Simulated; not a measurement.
`[CH3][Hf]([F])([F])[F]` + `C[Si](C)(O)Cl` → `[F][Hf]([F])([F])[Cl]` + `C[Si](C)(C)O` at 700 K and 1 bar (redistribution).

Computed with an electronic-structure code on PBE0-D4/def2-TZVP structures; ΔE is electronic, products minus reactants. CCSD(T)/CBS is the MP2 limit (def2-TZVPP, def2-QZVPP) plus CCSD(T) − MP2 in def2-TZVPP, frozen cores. def2 core potentials past Kr. For Hf outer-core shells are correlated without core-valence functions, which leaves a few kJ/mol of doubt a bond. One conformer a species, not always the lowest.

```csv
species,CCSD(T)/CBS energy (Eh),H − E (kJ/mol),S (J/(mol·K))
`[CH3][Hf]([F])([F])[F]`,-387.39130,180.5,474.9
`C[Si](C)(O)Cl`,-904.49412,325.0,498.0
`[F][Hf]([F])([F])[Cl]`,-807.38599,78.8,435.8
`C[Si](C)(C)O`,-484.52812,428.5,526.5
```

H − E and S are ideal-gas, rigid-rotor, harmonic terms from PBE0-D4/def2-TZVP, for one conformer and one mirror image of each species. 1 Eh = 2625.50 kJ/mol, R = 8.31446 J/(mol·K).

By hand: ΔE, ΔH, ΔS and ΔG.

ΔE = (-807.38599) + (-484.52812) − (-387.39130) − (-904.49412) = -0.02869 Eh = -75.3 kJ/mol. Δ(H − E) = 78.8 + 428.5 − 180.5 − 325.0 = 1.8, so ΔH = -73.5 kJ/mol. ΔS = 435.8 + 526.5 − 474.9 − 498.0 = -10.6 J/(mol·K). ΔG = -73.5 − 700 × (-10.6)/1000 = -66.1 kJ/mol.

By hand: the equilibrium constant, and the temperature at which ΔG would vanish if ΔH and ΔS stayed fixed.

log₁₀ K = −ΔG/(RT ln 10) = 4.9. ΔG = 0 at ΔH/ΔS = 6934 K, far beyond where these terms or the molecules hold.

The number of gas molecules stays the same, so ΔS is small and ΔH decides. A doubt of 5 kJ/mol in ΔE shifts log₁₀ K by 0.4 here. Other conformers and mirror images would add mixing entropy, several J/(mol·K) or more a flexible species. These are equilibria of isolated gas molecules and say nothing of rates. Largest T1 diagnostic: 0.016 (customary marks: 0.02 for closed shells, 0.045 for open ones).

Wall times of runs on species here (5 to 15 atoms): PBE0-D4/def2-TZVPP single point (4 runs), 1.6 to 9 s each on 2 to 4 threads; CCSD(T)/def2-TZVPP single point (4 runs), 6.5 s to 3 min each on 2 to 4 threads, plus one NVIDIA H100 GPU for one of the runs. The processor was Arm Neoverse V2 (where recorded). Some hosts and some GPUs were shared, so the times are rough. The program was a development build.
